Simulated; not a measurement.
A structure relaxed at PBE-D4/def2-SVP, charge -1, singlet:

Cartesian coordinates in Å:
```
B -0.833 -0.047 1.258
B -0.556 -2.330 -0.504
B -1.730 -1.213 0.237
B -1.226 -0.991 -1.443
B 1.072 -1.844 0.055
B 0.501 -1.357 -1.558
B 0.923 -0.467 1.185
B 1.398 -0.191 -0.537
B -0.317 -1.754 1.172
C -0.031 0.248 -1.350
C -1.289 0.329 -0.337
C -0.251 3.287 -0.567
C 2.188 2.532 0.364
C 0.103 2.663 2.056
O -0.723 4.149 -1.216
O 3.287 2.942 0.341
O -0.112 3.156 3.099
Re 0.432 1.762 0.395
H -0.068 0.864 -2.258
H -1.504 0.353 2.186
H -0.862 -3.469 -0.792
H -2.900 -1.442 0.449
H -1.984 -0.984 -2.386
H 1.966 -2.659 0.164
H -2.118 0.996 -0.608
H 0.937 -1.690 -2.638
H 1.686 -0.437 2.131
H 2.475 0.096 -1.016
H -0.463 -2.502 2.118
```

Task: Give its formula, name or SMILES and point group.

Result: [Re(1,2-C2B9H11)(CO)3]- (C5H11B9O3Re⁻). Point group Cs (tolerance 0.1 Å).

Task: Summarise the bond lengths by kind (pairs closer than 1.2 times the sum of covalent radii, bridged metal pairs left out).

Result: 18 × B–B 1.77 to 1.81 Å; 6 × B–C 1.70 to 1.72 Å; 5 × C–Re 1.92 to 2.36 Å; 3 × B–Re 2.37 to 2.41 Å; 3 × C–O 1.17 to 1.18 Å; 1 × C–C 1.62 Å; 9 × B–H 1.21 to 1.22 Å; 2 × C–H 1.10 Å. The metal has 8 neighbours: B 2.37 Å, B 2.41 Å, B 2.37 Å, C 2.36 Å, C 2.36 Å, C 1.93 Å, C 1.92 Å, C 1.92 Å.

In the def2 sets Re takes a core potential; there is no spin–orbit coupling. Another isomer (singlet) lies 0.71 eV lower at PBE0-D4/def2-TZVP; other spin states weren't run for this one.

Timing: the PBE-D4/def2-SVP relaxation behind this (29 atoms in its input) took 96 s of wall time on one NVIDIA H100 GPU, with 2 threads of AMD EPYC 7R13. Command: `dft run in.yaml --threads 2 --pin off --events-out ev --progress --plain --max-ram 22528MiB --backend cuda --devices 0, --max-vram 18GiB`. The host and GPU were shared, so the time is rough. The program was a development build.
